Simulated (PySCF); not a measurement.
## C2H6ClFGe

The system: C2H6ClFGe, a small molecule; neutral, singlet. The structure, one conformer, was relaxed in the gas phase by PBE0-D3(BJ)/def2-SVP. No frequency run checks that it is a minimum.

SMILES: C[C](F)(Cl)[GeH3]

Coordinates in Å:
```
C1     -0.165   -0.769    0.294
C2     -1.368    0.127    0.166
Ge3     1.603    0.122    0.091
F4     -0.251   -1.761   -0.643
Cl5    -0.176   -1.553    1.922
H6     -1.335    0.935    0.909
H7     -2.286   -0.460    0.317
H8     -1.390    0.567   -0.843
H9      1.738    1.196    1.180
H10     1.653    0.772   -1.305
H11     2.695   -0.945    0.227
```

Shieldings: GIAO PBE0/pcSseg-2. Shifts are against computed references at the same level: C TMS (σ 184.1 ppm), H TMS (σ 31.24 ppm). Core levels by delta-SCF with SCAN, pcX-2 on the ionised atom and pcseg-1 elsewhere, spin-free X2C (2p3/2 is the spin-free 2p value less a third of a first-order spin-orbit splitting); from the vacuum level, for chosen atoms.

Question: Give the shieldings and core levels atom by atom.

Answer: 
```
     atoms                bonded to  σ (ppm)  δ (ppm)  core level (eV)
        C1  1 C + 1 Cl + 1 F + 1 Ge     63.2    120.9        1s 294.11
        C2                1 C + 3 H    150.5     33.6        1s 291.40
       Ge3                1 C + 3 H   1524.8        -                -
        F4                      1 C    302.3        -        1s 692.77
       Cl5                      1 C    630.2        -     2p3/2 205.94
  H6 H7 H8                      1 C    29.34     1.90                -
H9 H10 H11                     1 Ge    27.03     4.21                -
```

Values are those of this one static structure, with the three H of a rotating XH3 group averaged; atoms that internal rotation interchanges would show their mean in an NMR spectrum.

Question: Which of C1, C2 holds its core electrons tightest, and by how much against the loosest?

Answer: C1 (bonded to 1 C + 1 Cl + 1 F + 1 Ge), by 2.71 eV over C2 (bonded to 1 C + 3 H).

Question: By CAM-B3LYP/def2-SVPD (TDDFT singlets, Tamm-Dancoff triplets, ionisation by delta-SCF), where does absorption start, and what does vertical ionisation take?

Answer: The lowest singlet lies at 6.86 eV (f 0.031), the strongest of the first 6 at 8.12 eV (f 0.202), the lowest triplet at 6.14 eV; vertical ionisation takes 10.44 eV.

Shieldings and excitations lack spin-orbit coupling, which matters at and next to atoms heavier than Zn.

The 3 runs behind this took 3.1 min in all, one thread each of Arm Neoverse V1 on a shared host, launched as `OMP_NUM_THREADS=1 python cluster_run.py task.json out`.
